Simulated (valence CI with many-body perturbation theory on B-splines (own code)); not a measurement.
Results of a calculation; reference values are marked as such.
**Ladder of approximations for Rg XXXIX**

Method: relativistic CI+MBPT: five valence electrons over a frozen Dirac-Fock core [Xe] 4f14, a basis of 7 s, 7 p, 8 d, 6 f, 4 g, 1 h functions for each j, with the one-electron correlation potential Σ1 (screened to all orders), the two-electron term Σ2, the three-electron term Σ3, Breit, model QED; selected single and double excitations, second order for the rest (own B-spline code, finite nucleus).

The last digits are not significant, and no measured levels were compared; by estimate large intervals hold to a few tenths of a per cent, small ones and those within an open d or f shell to about a per cent. The list stops below the first excitations out of the core. Only levels of the ground parity were solved; by the run's estimate the other parity begins above the list, which can be wrong where configurations are misplaced. The start configuration was taken from a lighter ion of the sequence.

Each rung adds one term. CI alone is the Dirac-Coulomb CI over the frozen core; QED comes last and gives the full result, which names the levels. Energies are above (5d3/2^4 5d5/2) J=5/2 on the same rung, in cm⁻¹.

Levels are named by their leading jj configuration (3d3/2^4 stands for four electrons in 3d with j = 3/2), which in mixed levels can hold well under half, so a name can repeat and another be missing. Letters in brackets count levels of one name in rising energy.

| Level | CI alone |
| --- | --- |
| (5d3/2^3 5d5/2^2) J=5/2 [a] | 263609 |
| (5d3/2^3 5d5/2^2) J=7/2 [a] | 295232 |
| (5d3/2^3 5d5/2^2) J=3/2 [a] | 297967 |
| (5d3/2^3 5d5/2^2) J=11/2 | 304564 |
| (5d3/2^3 5d5/2^2) J=9/2 | 315829 |
| (5d3/2^3 5d5/2^2) J=5/2 [b] | 323781 |
| (5d3/2^3 5d5/2^2) J=7/2 [b] | 335448 |
| (5d3/2^3 5d5/2^2) J=1/2 | 333846 |
| (5d3/2^3 5d5/2^2) J=3/2 [b] | 379789 |
| (5d3/2^2 5d5/2^3) J=5/2 [a] | 554041 |
| (5d3/2^2 5d5/2^3) J=7/2 [a] | 580012 |
| (5d3/2^2 5d5/2^3) J=11/2 | 586609 |
| (5d3/2^2 5d5/2^3) J=9/2 [a] | 589118 |
| (5d3/2^2 5d5/2^3) J=1/2 [a] | 596059 |
| (5d3/2^2 5d5/2^3) J=13/2 | 604648 |
| (5d3/2^2 5d5/2^3) J=3/2 [a] | 600740 |

Task: What do these energies become with core correlation, Breit and QED?

Result: (5d3/2^3 5d5/2^2) J=5/2 [a] 265132 (+1523); (5d3/2^3 5d5/2^2) J=7/2 [a] 294443 (-789); (5d3/2^3 5d5/2^2) J=3/2 [a] 298488 (+521); (5d3/2^3 5d5/2^2) J=11/2 301932 (-2632); (5d3/2^3 5d5/2^2) J=9/2 313425 (-2405); (5d3/2^3 5d5/2^2) J=5/2 [b] 322346 (-1436); (5d3/2^3 5d5/2^2) J=7/2 [b] 332669 (-2780); (5d3/2^3 5d5/2^2) J=1/2 332783 (-1063); (5d3/2^3 5d5/2^2) J=3/2 [b] 378746 (-1043); (5d3/2^2 5d5/2^3) J=5/2 [a] 556337 (+2296); (5d3/2^2 5d5/2^3) J=7/2 [a] 579984 (-28); (5d3/2^2 5d5/2^3) J=11/2 584839 (-1770); (5d3/2^2 5d5/2^3) J=9/2 [a] 587942 (-1175); (5d3/2^2 5d5/2^3) J=1/2 [a] 596502 (+443); (5d3/2^2 5d5/2^3) J=13/2 601101 (-3547); (5d3/2^2 5d5/2^3) J=3/2 [a] 602914 (+2174).

Task: How does the ionisation energy move along the ladder, and which term matters most?

Result: CI alone 1344.3, + Σ1 1346.7, + Σ2 1349.3, + Σ3 1349.2, + Breit 1348.6, + QED 1348.6 eV. The largest step is Σ2, 2.6 eV, with Σ1 about as large (2.3).

Cost: the calculation behind this took 4.5 min of wall time on one thread of Arm Neoverse V2. The host was shared, so the time is rough.
